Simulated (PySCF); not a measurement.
Ligands exchanged one at a time, Sn OCH3-C2H5. All species are isolated molecules in the gas phase. One relaxed conformer stands for each flexible species; it need not be the lowest. Strings in code marks are SMILES.

Level of theory: PySCF with PBE0-D4/def2-TZVP // PBE0-D4/def2-SVP. Delta-SCF ions had no search for a lower state. Excitations are Tamm–Dancoff values on a coarser integration grid. The basis has no diffuse functions, so Rydberg states are missing or too high.

| species | LUMO (eV) | vertical ionisation energy (Delta-SCF) (eV) | HOMO–LUMO gap (eV) | T1 excitation (TDA) (eV) |
|---|---|---|---|---|
| 0 of 4 OCH3 replaced by C2H5 (`C[O][Sn]([O]C)([O]C)[O]C`) | -1.65 | 9.58 | 6.30 | 4.41 |
| 1 of 4 OCH3 replaced by C2H5 (`C[O][Sn]([O]C)([CH2]C)[O]C`) | ? | ? | 6.69 | ? |
| 2 of 4 OCH3 replaced by C2H5 | -0.06 | 8.76 | 7.08 | 5.29 |
| 4 of 4 OCH3 replaced by C2H5 (`C[CH2][Sn]([CH2]C)([CH2]C)[CH2]C`) | – | 8.58 | 7.63 | – |

Some entries are withheld; supply them.


- 1 of 4 OCH3 replaced by C2H5 (`C[O][Sn]([O]C)([CH2]C)[O]C`), LUMO (eV): -0.76
- 1 of 4 OCH3 replaced by C2H5 (`C[O][Sn]([O]C)([CH2]C)[O]C`), vertical ionisation energy (Delta-SCF) (eV): 9.10
- 1 of 4 OCH3 replaced by C2H5 (`C[O][Sn]([O]C)([CH2]C)[O]C`), T1 excitation (TDA) (eV): 4.85
